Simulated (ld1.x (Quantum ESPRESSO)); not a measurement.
## PBE PAW dataset for manganese (Mn), scalar-relativistic all-electron reference.

Input for ld1.x (Quantum ESPRESSO) 7.5:

```
&input
   title='Mn', zed=25., rel=1, dft='PBE', iswitch=3,
   config='[Ar] 3d5 4s2 4p0',
   nld=3, rlderiv=1.65, eminld=-8.0, emaxld=5.0, deld=0.04
 /
 &inputp
   pseudotype=3, lpaw=.true., tm=.true., lloc=-1, rcloc=0.95,
   nlcc=.true.,
   which_augfun='PSQ', rmatch_augfun_nc=.true.,
   file_pseudopw='Mn.UPF', file_wfcaegen='ae.wfc', file_wfcncgen='nc.wfc', file_beta='beta', file_chi='chi', file_wfcusgen='us.wfc'
 /
6
3S  1  0   2.00   0.00  1.30  1.45  0.0
4S  2  0   2.00   0.00  1.30  1.45  0.0
3P  2  1   6.00   0.00  1.35  1.50  0.0
4P  3  1   0.00   0.00  1.35  1.50  0.0
3D  3  2   5.00   0.00  0.95  1.25  0.0
3D  3  2   0.00   0.25  0.95  1.25  0.0
 &test
   configts(1)='3s2 3p6 3d5 4s2 4p0'
 /
```

Command:

```bash
ld1.x < Mn.in > Mn.out
```

Output (shortened: banner, matrices, multipoles, cross overlaps and the repeated all-electron block are left out):

```
Program LD1 v.7.5
     --------------------------- All-electron run ----------------------------

     Mn
     scalar relativistic calculation

     atomic number is 25.00
     dft =PBE   lsd =0 sic =0 latt =0  beta=0.20 tr2=1.0E-14
     Exchange-correlation= PBE
                           (   1   4   3   4   0   0   0)
     mesh =1187 r(mesh) = 100.09544 a.u. xmin = -7.00 dx = 0.01250
     1 Ry =  13.60569312 eV, c = 137.03599908

     n l     nl                  e(Ry)          e(Ha)          e(eV)
     1 0     1S 1( 2.00)      -472.5632      -236.2816     -6429.5493
     2 0     2S 1( 2.00)       -54.6792       -27.3396      -743.9485
     2 1     2P 1( 6.00)       -46.3180       -23.1590      -630.1890
     3 0     3S 1( 2.00)        -6.3120        -3.1560       -85.8792
     3 1     3P 1( 6.00)        -4.0125        -2.0063       -54.5931
     3 2     3D 1( 5.00)        -0.4977        -0.2488        -6.7709
     4 0     4S 1( 2.00)        -0.3753        -0.1877        -5.1069
     4 1     4P 1( 0.00)        -0.1007        -0.0504        -1.3704

     final scf error:  4.0E-15 reached in  30 iterations

     Etot =   -2316.594182 Ry,   -1158.297091 Ha,  -31518.869530 eV

     Ekin =    2342.158424 Ry,    1171.079212 Ha,   31866.688766 eV
     Encl =   -5530.002709 Ry,   -2765.001355 Ha,  -75239.519833 eV
     Eh   =     975.096519 Ry,     487.548260 Ha,   13266.864008 eV
     Exc  =    -103.846416 Ry,     -51.923208 Ha,   -1412.902472 eV

     normalization and overlap integrals

     s(1S/1S) =  1.000000  <r> =   0.0609  <r2> =    0.0050  r(max) =   0.0400
     s(2S/2S) =  1.000000  <r> =   0.2794  <r2> =    0.0922  r(max) =   0.2331
     s(2P/2P) =  1.000000  <r> =   0.2471  <r2> =    0.0751  r(max) =   0.1885
     s(3S/3S) =  1.000000  <r> =   0.8515  <r2> =    0.8370  r(max) =   0.7361
     s(3P/3P) =  1.000000  <r> =   0.9042  <r2> =    0.9647  r(max) =   0.7547
     s(3D/3D) =  1.000000  <r> =   1.2233  <r2> =    2.0288  r(max) =   0.7642
     s(4S/4S) =  1.000000  <r> =   3.0940  <r2> =   11.1372  r(max) =   2.5058
     s(4P/4P) =  1.000000  <r> =   4.5354  <r2> =   24.7127  r(max) =   3.4251

     ------------------------ End of All-electron run ------------------------

     --------------------- Generating PAW atomic setup --------------------

      Generating local potential from pseudized AE potential:
      Matching radius rcloc =   0.9500

      Local pseudo, rcloc= 0.957 Estimated cut-off energy=    26.93 Ry

      Computing core charge for nlcc:

       r > 0.42 : true rho core
       r < 0.42 : rho core = a sin(br)/r    a=  39.93  b=   6.30

      Integrated core pseudo-charge :   3.56
      Wfc-us  3S rcutus= 1.464  Estimated cut-off energy=    25.49 Ry
      Wfc-us  4S rcutus= 1.464  Estimated cut-off energy=    52.31 Ry
      Wfc-us  3P rcutus= 1.501  Estimated cut-off energy=    37.44 Ry
      Wfc-us  4P rcutus= 1.501  Estimated cut-off energy=    70.04 Ry
      Wfc-us  3D rcutus= 1.260  Estimated cut-off energy=    72.00 Ry
      Wfc-us  3D rcutus= 1.260  Estimated cut-off energy=    75.85 Ry

     Required augmentation: PSQ   radius:    1.500000

     Q pseudized with Bessel functions
     Expected ecutrho=     447.8666 due to l1=  2   l2=  2

     Estimated PAW energy = -285.836900 Ryd

     ------------------- End of pseudopotential generation -------------------

     Computing logarithmic derivative in   1.64855
     Computing logarithmic derivative in   1.64855
     Computing the partial wave expansion
     R is outside the sphere for l=    0 j= 0.00
     R is outside the sphere for l=    0 j= 0.00
     R is outside the sphere for l=    1 j= 0.00
     R is outside the sphere for l=    1 j= 0.00
     R is outside the sphere for l=    2 j= 0.00
     R is outside the sphere for l=    2 j= 0.00

     ---------------------- Testing the pseudopotential ----------------------

     Mn
     scalar relativistic calculation

     atomic number is 25.00   valence charge is 15.00
     dft = SLA  PW   PBX  PBC   lsd =0 sic =0 latt =0  beta=0.20 tr2=1.0E-14
     mesh =1187 r(mesh) = 100.09544 xmin = -7.00 dx = 0.01250

     n l     nl             e AE (Ry)        e PS (Ry)    De AE-PS (Ry)
     1 0     3S   1( 2.00)       -6.31200       -6.31197       -0.00004
     2 1     3P   1( 6.00)       -4.01252       -4.01249       -0.00003
     3 2     3D   1( 5.00)       -0.49765       -0.49763       -0.00002
     2 0     4S   1( 2.00)       -0.37535       -0.37534       -0.00001
     3 1     4P   1( 0.00)       -0.10072       -0.10072       -0.00000

     eps = 5.8E-15  iter =  6

     Etot =   -2316.594182 Ry,   -1158.297091 Ha,  -31518.869530 eV
     Etotps =  -285.836899 Ry,    -142.918450 Ha,   -3889.009131 eV

     Ekin =     237.586640 Ry,     118.793320 Ha,    3232.530907 eV
     Encl =    -594.688216 Ry,    -297.344108 Ha,   -8091.145373 eV
     Ehrt =     175.111194 Ry,      87.555597 Ha,    2382.509172 eV
     Ecxc =    -103.846517 Ry,     -51.923258 Ha,   -1412.903837 eV
     (Ecc =     -11.530868 Ry,      -5.765434 Ha,    -156.885447 eV)

     ---------------------- End of pseudopotential test ----------------------
```

The ghost test of this file was not conclusive. Its overlap operator is not positive definite in a basis up to 400 Ry (lowest eigenvalue p -0.61), so the file is unfit for use: the generalised eigenproblem breaks down once the basis is large enough, and its test numbers describe a broken file.

Generation and configuration tests took about 2 s on one core of a shared server CPU.

Transferability test of the new file with ld1.x, input:

```
&input
   title='Mn', zed=25., rel=1, dft='PBE', iswitch=2,
   config='[Ar] 3d5 4s2 4p0'
 /
 &test
   file_pseudo='Mn.UPF', nconf=8,
   configts(1)='3s2 3p6 3d5 4s2 4p0',
   configts(2)='3s2 3p6 3d5 4s1 4p0',
   configts(3)='3s2 3p6 3d5 4s0 4p0',
   configts(4)='3s2 3p6 3d4 4s0 4p0',
   configts(5)='3s2 3p6 3d4 4s2 4p1',
   configts(6)='3s2 3p6 3d5 4s1 4p1',
   configts(7)='3s2 3p6 3d5 4s0 4p2',
   configts(8)='3s2 3p6 3d5.5 4s1.5 4p0'
 /
```

```bash
ld1.x < Mn.test.in > Mn.test.out
```

Pseudopotential blocks of its output, shortened (energy terms left out):

```
     ---------------------- Testing the pseudopotential ----------------------

     n l     nl             e AE (Ry)        e PS (Ry)    De AE-PS (Ry)
     1 0     3S   1( 2.00)       -6.31200       -6.31197       -0.00004
     2 1     3P   1( 6.00)       -4.01252       -4.01249       -0.00003
     3 2     3D   1( 5.00)       -0.49765       -0.49763       -0.00002
     2 0     4S   1( 2.00)       -0.37535       -0.37534       -0.00001
     3 1     4P   1( 0.00)       -0.10072       -0.10072       -0.00000

     eps = 5.8E-15  iter =  6

     Etot =   -2316.594182 Ry,   -1158.297091 Ha,  -31518.869530 eV
     Etotps =  -285.836899 Ry,    -142.918450 Ha,   -3889.009131 eV

     ---------------------- End of pseudopotential test ----------------------

          ---------------------- Testing the pseudopotential ----------------------

     n l     nl             e AE (Ry)        e PS (Ry)    De AE-PS (Ry)
     1 0     3S   1( 2.00)       -6.91644       -6.91709        0.00065
     2 1     3P   1( 6.00)       -4.61791       -4.61841        0.00050
     3 2     3D   1( 5.00)       -1.09569       -1.09614        0.00044
     2 0     4S   1( 1.00)       -0.87298       -0.87284       -0.00014
     3 1     4P   1( 0.00)       -0.52869       -0.52874        0.00005

     eps = 3.2E-15  iter = 10

     Etot =   -2315.975618 Ry,   -1157.987809 Ha,  -31510.453542 eV
     Etotps =  -285.218345 Ry,    -142.609172 Ha,   -3880.593270 eV
     dEtot_ae =       0.618564 Ry
     dEtot_ps =       0.618554 Ry,   Delta E=       0.000009 Ry

     ---------------------- End of pseudopotential test ----------------------

          ---------------------- Testing the pseudopotential ----------------------

     n l     nl             e AE (Ry)        e PS (Ry)    De AE-PS (Ry)
     1 0     3S   1( 2.00)       -7.62193       -7.62353        0.00160
     2 1     3P   1( 6.00)       -5.32345       -5.32470        0.00125
     3 2     3D   1( 5.00)       -1.78734       -1.78846        0.00112
     2 0     4S   1( 0.00)       -1.42860       -1.42814       -0.00047
     3 1     4P   1( 0.00)       -1.02115       -1.02141        0.00027

     eps = 6.5E-15  iter = 14

     Etot =   -2314.829120 Ry,   -1157.414560 Ha,  -31494.854637 eV
     Etotps =  -284.072041 Ry,    -142.036021 Ha,   -3864.997015 eV
     dEtot_ae =       1.765062 Ry
     dEtot_ps =       1.764858 Ry,   Delta E=       0.000204 Ry

     ---------------------- End of pseudopotential test ----------------------

          ---------------------- Testing the pseudopotential ----------------------

     n l     nl             e AE (Ry)        e PS (Ry)    De AE-PS (Ry)
     1 0     3S   1( 2.00)       -8.95436       -8.95110       -0.00326
     2 1     3P   1( 6.00)       -6.63637       -6.63372       -0.00265
     3 2     3D   1( 4.00)       -3.02839       -3.02559       -0.00280
     2 0     4S   1( 0.00)       -2.21721       -2.21766        0.00045
     3 1     4P   1( 0.00)       -1.72124       -1.72293        0.00170

     eps = 9.5E-15  iter = 10

     Etot =   -2312.438988 Ry,   -1156.219494 Ha,  -31462.335241 eV
     Etotps =  -281.682246 Ry,    -140.841123 Ha,   -3832.482197 eV
     dEtot_ae =       4.155194 Ry
     dEtot_ps =       4.154653 Ry,   Delta E=       0.000541 Ry

     ---------------------- End of pseudopotential test ----------------------

          ---------------------- Testing the pseudopotential ----------------------

     n l     nl             e AE (Ry)        e PS (Ry)    De AE-PS (Ry)
     1 0     3S   1( 2.00)       -6.84694       -6.84185       -0.00509  !
     2 1     3P   1( 6.00)       -4.53200       -4.52789       -0.00411
     3 2     3D   1( 4.00)       -0.95515       -0.95113       -0.00402
     2 0     4S   1( 2.00)       -0.52826       -0.52860        0.00035
     3 1     4P   1( 1.00)       -0.19277       -0.19254       -0.00023

     eps = 7.9E-15  iter = 13

     Etot =   -2316.020807 Ry,   -1158.010403 Ha,  -31511.068361 eV
     Etotps =  -285.265070 Ry,    -142.632535 Ha,   -3881.229000 eV
     dEtot_ae =       0.573375 Ry
     dEtot_ps =       0.571829 Ry,   Delta E=       0.001546 Ry

     ---------------------- End of pseudopotential test ----------------------

          ---------------------- Testing the pseudopotential ----------------------

     n l     nl             e AE (Ry)        e PS (Ry)    De AE-PS (Ry)
     1 0     3S   1( 2.00)       -6.43159       -6.43220        0.00061
     2 1     3P   1( 6.00)       -4.13239       -4.13281        0.00042
     3 2     3D   1( 5.00)       -0.61256       -0.61298        0.00042
     2 0     4S   1( 1.00)       -0.44785       -0.44766       -0.00018
     3 1     4P   1( 1.00)       -0.15570       -0.15571        0.00001

     eps = 7.8E-15  iter = 15

     Etot =   -2316.310673 Ry,   -1158.155336 Ha,  -31515.012189 eV
     Etotps =  -285.553461 Ry,    -142.776730 Ha,   -3885.152755 eV
     dEtot_ae =       0.283509 Ry
     dEtot_ps =       0.283438 Ry,   Delta E=       0.000071 Ry

     ---------------------- End of pseudopotential test ----------------------

          ---------------------- Testing the pseudopotential ----------------------

     n l     nl             e AE (Ry)        e PS (Ry)    De AE-PS (Ry)
     1 0     3S   1( 2.00)       -6.53695       -6.53799        0.00104
     2 1     3P   1( 6.00)       -4.23785       -4.23851        0.00066
     3 2     3D   1( 5.00)       -0.71261       -0.71327        0.00066
     2 0     4S   1( 0.00)       -0.50652       -0.50600       -0.00051
     3 1     4P   1( 2.00)       -0.20048       -0.20045       -0.00004

     eps = 4.5E-15  iter = 18

     Etot =   -2316.011362 Ry,   -1158.005681 Ha,  -31510.939855 eV
     Etotps =  -285.254470 Ry,    -142.627235 Ha,   -3881.084776 eV
     dEtot_ae =       0.582820 Ry
     dEtot_ps =       0.582429 Ry,   Delta E=       0.000391 Ry

     ---------------------- End of pseudopotential test ----------------------

          ---------------------- Testing the pseudopotential ----------------------

     n l     nl             e AE (Ry)        e PS (Ry)    De AE-PS (Ry)
     1 0     3S   1( 2.00)       -6.14027       -6.14131        0.00104
     2 1     3P   1( 6.00)       -3.84664       -3.84741        0.00076
     3 2     3D   1( 5.50)       -0.35949       -0.36008        0.00059
     2 0     4S   1( 1.50)       -0.33681       -0.33656       -0.00024
     3 1     4P   1( 0.00)       -0.08287       -0.08290        0.00003

     eps = 6.2E-15  iter = 14

     Etot =   -2316.629599 Ry,   -1158.314799 Ha,  -31519.351400 eV
     Etotps =  -285.872516 Ry,    -142.936258 Ha,   -3889.493720 eV
     dEtot_ae =      -0.035417 Ry
     dEtot_ps =      -0.035617 Ry,   Delta E=       0.000200 Ry

     ---------------------- End of pseudopotential test ----------------------
```
